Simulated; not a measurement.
The numbers below are computed, except where a source is named.
All-electron atom: the nobelium ion No4+ in [Rn] 5f12.

Level of theory: scalar-relativistic Kohn-Sham, PBEsol, spin-polarised, spherical densities, point nucleus; open shells are filled with parallel spins first (spin-orbit coupling, left out, can overturn this in heavy ions) (a radial shooting solver on a logarithmic mesh with Libxc functionals).

Energy parts (eV):
total: -995410.06
kinetic: 1238846.22
electron-nucleus: -2578924.28
Hartree: 359964.73
exchange-correlation: -15296.72

Orbitals (lengths in bohr, moments of r in powers of bohr; r(max) is where P^2 peaks):
| orbital | occ. | eigenvalue (eV) | <r^4> | r(max) |
|---|---|---|---|---|
| 1s up | 1 | -150478.4 | 1.094e-07 | 0.006598 |
| 1s down | 1 | -150478.4 | 1.094e-07 | 0.006598 |
| 2s up | 1 | -29356.79 | 0.00001419 | 0.04073 |
| 2s down | 1 | -29356.77 | 0.00001418 | 0.04073 |
| 2p up | 3 | -23300.99 | 0.00001474 | 0.03613 |
| 2p down | 3 | -23300.97 | 0.00001474 | 0.03613 |
| 3s up | 1 | -7680.851 | 0.0005002 | 0.1164 |
| 3s down | 1 | -7680.520 | 0.0005002 | 0.1164 |
| 3p up | 3 | -6040.969 | 0.0006593 | 0.1221 |
| 3p down | 3 | -6040.613 | 0.0006592 | 0.1221 |
| 3d up | 5 | -4858.042 | 0.0005180 | 0.1004 |
| 3d down | 5 | -4857.756 | 0.0005180 | 0.1004 |
| 4s up | 1 | -2103.318 | 0.009622 | 0.2580 |
| 4s down | 1 | -2103.095 | 0.009622 | 0.2580 |
| 4p up | 3 | -1571.072 | 0.01433 | 0.2816 |
| 4p down | 3 | -1570.879 | 0.01432 | 0.2816 |
| 4d up | 5 | -1120.369 | 0.01753 | 0.2840 |
| 4d down | 5 | -1120.153 | 0.01752 | 0.2840 |
| 4f up | 7 | -670.4264 | 0.01738 | 0.2420 |
| 4f down | 7 | -670.0996 | 0.01736 | 0.2420 |
| 5s up | 1 | -525.3285 | 0.1528 | 0.5226 |
| 5s down | 1 | -524.3687 | 0.1525 | 0.5224 |
| 5p up | 3 | -353.5610 | 0.2647 | 0.5883 |
| 5p down | 3 | -352.3688 | 0.2641 | 0.5880 |
| 5d up | 5 | -197.3699 | 0.4972 | 0.6538 |
| 5d down | 5 | -196.0404 | 0.4972 | 0.6534 |
| 5f up | 7 | -54.5980 | 2.379 | 0.7756 |
| 5f down | 5 | -53.3374 | 2.458 | 0.7755 |
| 6s up | 1 | -111.4972 | 3.355 | 1.083 |
| 6s down | 1 | -110.4331 | 3.395 | 1.084 |
| 6p up | 3 | -70.0031 | 8.237 | 1.312 |
| 6p down | 3 | -69.2715 | 8.394 | 1.316 |
| 6d up | 0 | -35.8070 | 34.13 | 1.766 |
| 6d down | 0 | -35.4641 | 35.09 | 1.776 |
| 7s up | 0 | -35.1244 | 81.42 | 2.449 |
| 7s down | 0 | -34.9342 | 82.71 | 2.459 |
| 7p up | 0 | -25.5158 | 194.1 | 3.081 |
| 7p down | 0 | -25.3913 | 197.3 | 3.094 |

The highest occupied level is 5f down at -53.337 eV. Spin moment in Bohr magnetons: 2. Summed over all electrons, <r^2> = 43.61 bohr^2, which gives a Langevin (diamagnetic) susceptibility term of -34.5 x 10^-6 cm^3/mol.

The calculation behind this took 0.53 s (wall time) on one thread (processor not recorded).
